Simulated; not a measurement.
All values below come from an electronic-structure code with frozen-core SC-NEVPT2@CASSCF(6e,6o)/cc-pVTZ // PBE0-D3(BJ)/def2-TZVP.

Input:
```yaml
crystal:
  periodic: [false, false, false]
  atoms:
    - { symbol: C, position_ang: [-1.389241, -0.251706, 0.564673] }
    - { symbol: C, position_ang: [-0.186423, -0.182189, 0.400015] }
    - { symbol: Si, position_ang: [1.548598, -0.226031, 0.074917] }
    - { symbol: F, position_ang: [2.469972, 0.960436, 0.627993] }
    - { symbol: H, position_ang: [-2.442896, -0.300507, 0.717968] }
basis:
  gaussian: { orbitals: cc-pVTZ }
correlation:
  method: sc_nevpt2
  active_space: { window: { electrons: 6, orbitals: 6 } }
magnetization:
  spin_polarized: false
  initial_magnetization: 2
```

Output:

```
WARN dft: RAYON_NUM_THREADS=2 ignored (pool sized by the plan → 2); use --threads N
Functional definition: HF
825 factors; integrals over basis functions are off by at most 1.1e-3 eV
mean field evaluation 1: about -12640.3012 eV, gradient 3.5e1 eV
mean field evaluation 2: about -12640.3159 eV, gradient 3.5e1 eV
mean field evaluation 4: about -12644.2501 eV, gradient 5.2e0 eV
mean field evaluation 8: about -12644.5916 eV, gradient 3.5e-1 eV
mean field evaluation 16: about -12642.4281 eV, gradient 2.6e0 eV
mean field -12644.59317705 eV, -464.6802284435 hartree, gradient 9.7e-6 eV, S^2 2.000000; 1 other end points of the search recorded, 0 dependent functions left out
reference -12644.59317705 eV, -464.6802284435 hartree; 19, 17 occupied and 119, 121 virtual orbitals, 825 factors
state -12646.46652997 eV, -464.7490728936 hartree
state -12646.46652997 eV, -464.7490728936 hartree; corrected -12661.29082669 eV, -465.2938557496 hartree
Total energy: -12661.29082669 eV, -465.2938557496 hartree
```
